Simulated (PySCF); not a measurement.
The calculation used delta-SCF UKS SCAN, pcX-2 on the ionised atom, pcseg-1 elsewhere, spin-free X2C in PySCF. Geometries: PBE0-D3(BJ)/def2-SVP; isolated species, one conformer each. Values against the vacuum level.

(1) Rank by computed C 1s binding energy, lowest first.
A. C3 in `[BH3-:1][N@H+:2]([CH3:3])[CH2:4][CH:5]=[CH2:6]`
B. C2 in `[NH2:1][C:2](=[O:3])[CH:4]1[SiH2:5][CH2:6][SiH2:7]1`
C. C2 in `[F:1][C:2]1([F:3])[CH2:4][O:5]1`
D. C4 in `[N:1]#[C:2][c:3]1[cH:4][cH:5][s:6][cH:7]1`
E. Carbon in `F[C@@H]1O[C@@H]1F`

(2) Rank by computed N 1s binding energy, lowest first.
A. Nitrogen in `N#Cc1ccsc1`
B. Nitrogen in `NC(=O)C1[SiH2]C[SiH2]1`
C. Nitrogen in `[BH3-][N@H+](C)CC=C`

Results:

(1) D (291.17 eV), A (292.15 eV), B (293.62 eV), E (295.48 eV), C (297.64 eV).

From the lowest up, the atoms are bonded to: 2 C (aromatic in the SMILES) and H (291.17); N and 3 H (292.15); O (double bond), N and C (293.62); F, O, C and H (295.48); 2 F, O and C (297.64).

(2) A (404.72 eV), B (405.86 eV), C (406.92 eV).

The highest is bonded to 2 C, H and B, the lowest to C (triple bond); the range is 2.20 eV.

Time and hardware: 5 timed runs behind this (inputs of 7 to 18 atoms) took 8.6 to 95 s of wall time each (median 54 s), on one thread of AMD EPYC 9R45 (where recorded). Some hosts were shared with other jobs, which can slow a run.
